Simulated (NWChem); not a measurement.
```json
[
 {"": "A", "SMILES": "[O]=[Pb]", "formula": "PbO, singlet", "geometry optimised at": "PBE0-D3(BJ)/def2-TZVP"},
 {"": "B", "SMILES": "O=C[SiH](F)F", "formula": "CH2F2OSi", "geometry optimised at": "PBE-D3(BJ)/def2-SVP"},
 {"": "C", "SMILES": "C1CCCCCCC1", "formula": "C8H16", "geometry optimised at": "PBE0/def2-SVP"},
 {"": "D", "SMILES": "CC(C)(C)Cl", "formula": "C4H9Cl", "geometry optimised at": "PBE0/def2-SVP"}
]
```

Q: Rank by dipole moment, lowest first, as NWChem gives it at TPSSh/def2-SVP; def2 core potentials past Kr. Flexible species stand in one conformer each, which need not be the lowest.

A: C (0.06 D), B (0.39 D), D (2.09 D), A (4.03 D)
